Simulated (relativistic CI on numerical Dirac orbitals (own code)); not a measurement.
## Sensitivity of the levels of Fl⁸⁺ to α and to the nuclear radius

Computed by Dirac-Coulomb-Breit CI, separate exchange-only KLI orbitals for each configuration, derivatives by finite differences, unscaled Slater integrals, QED left out (own radial code, finite nucleus).

Configurations in the expansion (outside the closed core [Xe] 4f14 5d10 5f14 6s2): 6p⁶6d⁵7s, 6p⁶6d⁴7s², 6p⁶6d⁶, 6p⁶6d⁵7p, 6p⁶6d⁵7d, 6p⁶6d³7s²7p, 6p⁵6d⁷. Levels of other configurations are missing.

With x = (α/α₀)² − 1 an excitation energy changes as ω = ω₀ + qx; K = 2q/ω₀ is the relative enhancement. Terms are leading LS components, so labels can repeat. The field-shift factor is F = δν/δ⟨r²⟩ for the transition from the lowest level.

Lowest level 6p⁶6d⁶ ⁵D4.

| Level | ω₀ (cm⁻¹) | q (cm⁻¹) | K | F (GHz/fm²) |
| --- | --- | --- | --- | --- |
| 6p⁶6d⁶ ³P2 | 7397.5 | -5363 | -1.45 | 39.8 |
| 6p⁶6d⁶ ³P0 | 21470.7 | -6284 | -0.585 | 114 |
| 6p⁶6d⁶ ⁵D3 | 31034.6 | 26680 | 1.72 | 99.2 |
| 6p⁶6d⁶ ⁵D1 | 35396.6 | 23680 | 1.34 | 122 |
| 6p⁶6d⁶ ⁵D4 | 35920.5 | 24920 | 1.39 | 75 |
| 6p⁶6d⁶ ³G5 | 45574.4 | 27710 | 1.22 | 66.6 |
| 6p⁶6d⁶ ³H6 | 47217.3 | 32620 | 1.38 | 28.6 |
| 6p⁶6d⁶ ³G3 | 50609.6 | 9254 | 0.366 | 214 |
| 6p⁶6d⁶ ³F2 | 51170.2 | 22710 | 0.888 | 111 |
| 6p⁶6d⁶ ³D2 | 61237.3 | 8403 | 0.274 | 288 |
| 6p⁶6d⁶ ³P0 | 62909.1 | 9643 | 0.307 | 169 |
| 6p⁶6d⁶ ³D1 | 63056.1 | 13750 | 0.436 | 224 |
| 6p⁶6d⁶ ³G4 | 65955.1 | 24900 | 0.755 | 134 |

At this charge configurations can still be misplaced by up to about 7 % of their energy. Terms inside the open d or f shell come out 10 to 20 % too wide with unscaled integrals. Levels and lines within the n = 5 or 6 shells can be off by up to 10 % or somewhat more, and those that change n by about 2 %, since core polarisation is missing.
